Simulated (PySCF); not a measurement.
**Computed structure and properties of [Tm(CO3)]+**

System: [Tm(CO3)]+ (singlet in the valence; each metal's 4f electrons, 12 of them, lie in its core potential, out of spins and levels); start: template (C2v). Method: PySCF 2.14.0, RKS PBE0, Tm lcecp-1-SVP with ECP58, O def2-SVP, C def2-SVP; non-relativistic Hamiltonian with scalar-relativistic core potentials where named; density fitting; no spin-orbit coupling.

Input of the relaxation:

```python
mol = gto.M(atom='''
Tm     0.00000     0.00000    -0.73238
O      1.10000    -0.00000     1.41192
O     -1.10000     0.00000     1.41192
C      0.00000     0.00000     2.09192
O      0.00000     0.00000     3.34192''',
    basis={'Tm': 'lcecp-1-SVP', 'O': 'def2-SVP', 'C': 'def2-SVP'},
    ecp={'Tm': 'lcecp-1-SVP'},
    charge=1, spin=0)
mf = dft.RKS(mol, xc='PBE0')
mf.grids.atom_grid = (50, 194)  # f atoms: unpruned, at least (60, 302)
mf = mf.density_fit()  # fitting sets: Tm AutoAux, O def2-universal-JKFIT, C def2-universal-JKFIT
mf.conv_tol = 1e-08; mf.max_cycle = 55
mf.kernel(dm0)  # dm0: converged density of the start geometry
# quasi-Newton relaxation in Cartesian coordinates to a largest gradient under 0.00045 Eh/bohr, steps kept in the point group
```

Run from Python with OMP_NUM_THREADS=2; the lines above give its settings. Where DIIS fails, smearing, a level shift and second-order steps follow.
It took 20 s on 2 threads of Arm Neoverse V1, with other jobs on the host, from the converged density of the start.

Course of the relaxation:

| step | energy above end (eV) | largest force component within the symmetry (eV/Å) |
| --- | --- | --- |
| 0 | 2.7264 | 6.599 |
| 1 | 1.2942 | 6.341 |
| 2 | 0.2592 | 4.800 |
| 3 | 0.0677 | 1.852 |
| 4 | 0.0078 | 0.762 |
| 5 | 0.0008 | 0.205 |
| 6 | 0.0000 | 0.084 |
| 7 | 0.0000 | 0.005 |

Relaxed geometry (C2v):

```xyz
5

Tm    0.0000    0.0000   -0.3744
O     1.1005    0.0000    1.2634
O    -1.1005    0.0000    1.2634
C     0.0000    0.0000    2.1002
O     0.0000    0.0000    3.2727
```

```json
{"contact": "Tm1–O2 (CO3)", "Å": "1.973"}
```

On the finer grid (75, 302):

```json
{
 "HOMO": "-12.65 eV",
 "LUMO": "-8.55 eV",
 "Dipole about the centre of mass": "10.29 D",
 "Set of Mulliken populations of Tm1 outside the core potential": "s 2.21, p 6.15, d 1.12, f 0.06",
 "D3(BJ) dispersion energy (not in the energies)": "-0.079 eV"
}
```

```tsv
atom	Mulliken (e)	Löwdin (e)	spin (e)
Tm1	1.46	1.30	0.00
O2	-0.43	-0.20	0.00
O3	-0.43	-0.20	0.00
C4	0.51	0.14	0.00
O5	-0.11	-0.04	0.00
```

The 4f levels lie in the core potential and are missing. Their spin isn't counted.

On the grid (50, 194), as all that follows. Harmonic modes: a minimum; lowest 140 cm⁻¹ (negative: unstable), highest 2022 cm⁻¹, zero-point energy 0.444 eV.

Rigid scan of CO3 along the line from its metal:

```tsv
distance to the donors' midpoint (Å)	energy (eV)
1.34	2.207
1.44	0.879
1.54	0.197
1.64	0.000
1.74	0.158
1.84	0.567
1.94	1.147
2.09	2.206
```

One start shape was tried, so this needn't be the lowest isomer.

An lcecp potential fixes the number of 4f electrons, so in runs with it no electron can move into or out of that shell.
